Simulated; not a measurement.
Reading a saddle point

A first-order saddle point of CH3F4Ge, doublet, PBE0-D4/def2-TZVP, with one imaginary mode of 752i cm⁻¹:

```xyz
9
angstrom
F -0.0148 0.0405 -0.1822
C -0.1503 0.4108 -1.8488
F -0.7082 -0.6155 -2.4318
F -0.8916 1.4804 -1.9513
F 1.0564 0.6200 -2.3008
Ge 0.1511 -0.4128 1.8581
H 0.3669 0.9196 2.5881
H 1.3549 -1.3534 2.0027
H -1.1644 -1.0896 2.2660
```

Computed with an electronic-structure code (basis: def2-TZVPP and def2-QZVPP); correlated methods freeze the cores; orbitals are unrestricted. Filled d shells of the heavier atoms are correlated. The def2 sets are not built for correlating such inner shells, so the correlated values are less sure here. Extrapolation: Hartree–Fock as exp(−7.88 √X), correlation as X^−2.97.

Task: Which contacts change along the imaginary mode, and what lies on either side? (A judgement: the text doesn't fix the answer.)

Result: The calculation gives: The step is CF₄ ([F][C]([F])([F])[F]) + GeH₃ → CF₃ ([F][C]([F])[F]) + GeH₃F ([F][GeH3]), with the molecules in contact on both sides. Shortening one way: F1–Ge6; lengthening the same way: F1–C2.
```json
{"pair": "F1–Ge6", "one side (Å)": "3.69", "saddle (Å)": "2.10", "other side (Å)": "1.74"}
{"pair": "F1–C2", "one side (Å)": "1.32", "saddle (Å)": "1.71", "other side (Å)": "3.06"}
```

Task: Which side is lower, and how far does the saddle lie above each? (An estimate is asked for; the value comes from the calculation.)

Result: Computed: The side with F1–C2 short is lower by 0.089 eV; the saddle lies 1.840 eV above it and 1.752 eV above the other (CCSD(T) at an estimated basis limit (MP2 extrapolated from triple and quadruple zeta, plus CCSD(T) − MP2 in triple zeta); electronic energies).

The T1 diagnostic stays at or below 0.020. ⟨S²⟩ of the unrestricted Hartree–Fock references: 0.75 to 0.84 (a pure state has 0.75). The unrestricted reference is spin-contaminated, which hurts MP2 most.

Radical steps of this kind take place in plasma deposition and etching.

Labels in which every atom is bracketed show which atoms are joined, not bond orders.

For scale, one of the runs: CCSD(T)/def2-TZVPP, 245 basis functions (an equivalent command: `dft run in.yaml --threads 3 --backend cuda`). Time: 36 s of wall clock on 3 CPU threads and a share of one NVIDIA H100; the host was shared. Peak host memory: 1.6 GiB.
